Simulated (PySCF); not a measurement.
Choosing a molecule for a target property.

All species are isolated and taken at one optimised geometry, non-relativistic unless stated; the electronic structure was computed with PySCF and density fitting.

The conformers computed, where there is a choice (atom-mapped SMILES and torsion angles):
- `[CH2:1]=[C:2]([F:3])[S@:4]([CH3:5])=[O:6]`: C1–C2–S4–C5 111°
- `[O:1]=[C:2]1[O:3][CH2:4][C@@H:5]1[CH2:6][Cl:7]`: C4–C5–C6–Cl7 73°
- `[CH2:1]=[C:2]([Cl:3])[SiH2:4][O:5][CH2:6][SiH:7]([CH3:8])[CH3:9]`: C1–C2–Si4–O5 0°, C2–Si4–O5–C6 180°, Si4–O5–C6–Si7 180°, O5–C6–Si7–C8 60°

The conformers of `C=[P@]1(C#CC)CC=C(F)C1` and `CCC[C@@H]1C[SiH2]O[Si@@H]1Cl` aren't listed.

**Question.** Wanted: HOMO–LUMO gap between 6.9 eV and 7.5 eV (PBE0/pcSseg-1) and HOMO energy below -6 eV (PBE0/pcSseg-1), at GFN2-xTB geometries. Which candidate meets both?
A. `C=C(Cl)[SiH2]OC[SiH](C)C`
B. `C=C(F)[S@](C)=O`
C. `C=[P@]1(C#CC)CC=C(F)C1`
D. `CCC[C@@H]1C[SiH2]O[Si@@H]1Cl`
E. `O=C1OC[C@@H]1CCl`

**Answer.** A. Computed values:
```csv
species,HOMO–LUMO gap,HOMO energy
C=[P@]1(C#CC)CC=C(F)C1,5.26 eV,-5.53 eV
C=C(F)[S@](C)=O,6.73 eV,-7.17 eV
C=C(Cl)[SiH2]OC[SiH](C)C,7.03 eV,-7.48 eV
O=C1OC[C@@H]1CCl,7.92 eV,-8.34 eV
CCC[C@@H]1C[SiH2]O[Si@@H]1Cl,8.55 eV,-8.16 eV
```

Cost: 5 timed runs behind this (PBE0/pcSseg-1 NMR shielding; inputs of 11 to 22 atoms) took 7.6 s to 3.2 min of wall time each (median 66 s), on one thread of various Arm Neoverse and Intel Xeon processors (where recorded). Some hosts were shared with other jobs.
